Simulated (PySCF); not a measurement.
A GIAO shielding run with PySCF 2.14.0 with density-fitted response routines (density fitting, non-relativistic, gas phase) on SMILES CSc1ccn([SiH3])c1, C₅H₉NSSi:

```
$ OMP_NUM_THREADS=1 python probes_run.py task.json out

{"job": {"kind": "nmr", "xc": "PBE0", "basis": "pcSseg-1"}, "charge": 0, "multiplicity": 1}
C      3.048211     0.806320     0.185799
S      2.583323    -0.946431     0.278946
C      0.832020    -0.833124     0.204352
C     -0.026027    -1.955066     0.051275
C     -1.295860    -1.471423     0.029831
N     -1.277386    -0.108447     0.158272
Si    -2.676411     0.930864     0.287914
C      0.037179     0.274164     0.271654
H      4.131864     0.831707     0.134335
H      2.620656     1.246001    -0.710401
H      2.705881     1.326942     1.075359
H      0.289417    -2.975223    -0.032101
H     -2.226163    -1.993559    -0.075430
H     -2.196461     2.266842    -0.054232
H     -3.657854     0.422523    -0.666641
H     -3.186136     0.880420     1.659970
H      0.286747     1.309521     0.384468
```

Hardware: 1 thread of an Arm Neoverse N1, shared host. The job also computes population analyses, field gradients, ring-centre shieldings.

Task: How large is the calculation?

Result: 76 electrons, 195 basis functions and 1051 auxiliary functions.

Task: How long does it take, and how much memory does it need?

Result: 63 s of wall time, with 14 SCF cycles and 5 response iterations; peak memory 0.85 GiB. Times on a shared host scatter by some tens of per cent.
